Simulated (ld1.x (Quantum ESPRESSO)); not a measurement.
## LDA (PZ) ultrasoft dataset for Cd (Z = 48), non-relativistic all-electron reference.

- Element: cadmium (Cd)
- Generator: ld1.x (Quantum ESPRESSO) 7.5
- Type: ultrasoft
- Functional: LDA (PZ)
- Relativity: non-relativistic
- Frozen core: [Ar] 3d10
- Valence charge: 20
- Reference configuration: 4s2 4p6 4d10 5s1 5p0 (charge +1)
- Partial waves: 4s (bound): rcut 1.20, rcutus 1.30 bohr; 5s (bound): rcut 1.20, rcutus 1.30 bohr; 4p (bound): rcut 1.55, rcutus 1.95 bohr; 5p (bound, empty): rcut 1.55, rcutus 1.95 bohr; 4d (bound): rcut 1.75, rcutus 1.90 bohr; 4d channel at 0.05 Ry: rcut 1.75, rcutus 1.90 bohr
- Local potential: all-electron potential smoothed inside 1.25 bohr (lloc = -2)
- Core correction: a·sin(br)/r model core, default radius (core density twice the valence density)
- Augmentation charge: PSQ, inside the norm-conserving radii

Q: Estimate the cutoffs (Ry, on a coarse ladder) from which the occupation-weighted sum of valence levels, in a spherical-Bessel basis at the reference potential, stays within 10 and 1 mRy of its value at 400 Ry.

A: 40 Ry and 70 Ry.

Q: What does a ghost test show?

A: No extra level below or beside the all-electron valence levels (s, p, d, f tested).

Q: Is the overlap operator S = 1 + Σ q|β⟩⟨β| positive definite (Bessel basis up to 400 Ry)?

A: Yes: its lowest eigenvalue is 0.21 (d channel).

Q: Tests: 4s2 4p6 4d10 5s2 5p0; 4s2 4p6 4d10 5s0 5p0; 4s2 4p6 4d9 5s0 5p0; 4s1 4p6 4d10 5s2 5p0; 4s2 4p6 4d10 5s0 5p1; 4s2 4p6 4d9 5s2 5p1; 4s2 4p6 4d10 5s0 5p2. Which has the largest error in its energy relative to the reference configuration, and how large is it?

A: 4s2 4p6 4d9 5s0 5p0, with -470 meV (all-electron minus pseudo) on +55.37 eV.

The calculation behind this took 1.9 s of wall time on one thread (processor not recorded).
